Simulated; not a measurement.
Molecule: HSe, net charge 1, triplet state. SMILES: [SeH+]
Geometry from a B3LYP-D3(BJ)/def2-TZVP optimisation:
```xyz
2

Se     0.0000     0.0000    -0.0427
H      0.0000     0.0000     1.4520
```
Charge +1, spin multiplicity 3.

Quantity: vertical electron affinity (to the doublet state of charge +0; a negative value means that the extra electron is unbound and the number depends on the basis; each state is the SCF solution reached for its spin), in eV. Frozen core in correlated methods unless marked; unrestricted references for open shells; no spin-orbit coupling. The frozen core is the preceding noble-gas configuration, with the filled d and f shells of earlier blocks. Non-relativistic. CBS(X,Y): correlation extrapolated as X^-3; Hartree-Fock from the larger set.

```
level                                 program  vertical electron affinity (eV)
------------------------------------  -------  -------------------------------
PBE0/def2-TZVPD                       unnamed                             9.71
BHLYP/def2-TZVPD                      unnamed                                …
CAM-B3LYP/def2-TZVPD                  unnamed                             9.85
CCSD/def2-TZVPPD                      unnamed                             9.51
CCSD/def2-QZVPPD                      unnamed                             9.62
CCSD(T)/aug-cc-pVDZ                   unnamed                                …
CCSD(T)/CBS(aug-cc-pVTZ,aug-cc-pVQZ)  unnamed                             9.75
```

### Question
Fill in the missing entries.

### Answer

- BHLYP/def2-TZVPD, vertical electron affinity (eV): 9.67
- CCSD(T)/aug-cc-pVDZ, vertical electron affinity (eV): 9.35
